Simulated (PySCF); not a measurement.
**Ionisation energy of Mt(63+) by level of theory**

Mt(63+) [Kr] 4d10 (1S) → Mt(64+) [Kr] 4d9 (2D), as a difference of total energies. Computed with PySCF 2.14 in an uncontracted even-tempered set (18 s from 10 bohr⁻², ratio 2.5; 14 p from 14 bohr⁻², ratio 2.5; 8 d from 14 bohr⁻², ratio 2.5; 4 f from 64 bohr⁻², ratio 2.7; 3 g from 96 bohr⁻², ratio 2.7), with scalar relativity by spin-free X2C-1e. The calculations carry no spin-orbit coupling.

| method | ionisation energy (eV) |
| --- | --- |
| UHF | 4520.0 |
| M06-L | 4522.3 |
| BP86 | 4519.7 |

Breit and QED terms and the two-electron picture change are absent.

The reference lies between the lowest fine-structure levels, while these numbers refer to the centres of the terms.

For comparison: 4464 ± 19 eV (theoretical estimate listed by NIST; NIST Atomic Spectra Database, ionization energies).
